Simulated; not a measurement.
Cu(SMe2)(CN) (C3H6CuNS). The state is a singlet with charge 0. Geometry r2SCAN-D4/def2-SVP; atoms count from 1.

```xyz
12

C     0.8469    1.3264    0.8073
C    -1.5557   -0.1164    0.8336
C     1.1543   -1.9692   -2.6337
Cu    0.3825   -0.6658   -1.5939
N     1.6513   -2.8093   -3.2798
S    -0.5206    0.8612   -0.3010
H     1.3160    0.4357    1.2477
H     0.4663    1.9948    1.5933
H     1.5828    1.8649    0.1950
H    -0.9830   -0.9449    1.2728
H    -1.9541    0.5412    1.6199
H    -2.3868   -0.5186    0.2386
```

No other spin state of charge 0 was run. Another isomer (singlet) lies 0.34 eV lower at PBE0-D4/def2-TZVP; other spin states weren't run for this one.

Question: Estimate the Mulliken populations from the PBE0/def2-TZVP orbitals of the program.

Answer: 
```csv
atom,charge (e),d electrons
C1,-0.36,–
C2,-0.36,–
C3,-0.33,–
Cu4,0.02,9.79
N5,-0.09,–
S6,0.11,–
H7,0.17,–
H8,0.16,–
H9,0.17,–
H10,0.17,–
H11,0.16,–
H12,0.17,–
```
Mulliken values and Mayer orders depend strongly on the basis.

Question: And the Mayer bond orders between bonded heavy atoms (over 0.3)?

Answer: C3–Cu4 0.81 (1.84 Å); Cu4–S6 0.74 (2.20 Å); C1–S6 0.98 (1.82 Å); C2–S6 0.98 (1.82 Å); C3–N5 2.98 (1.17 Å).
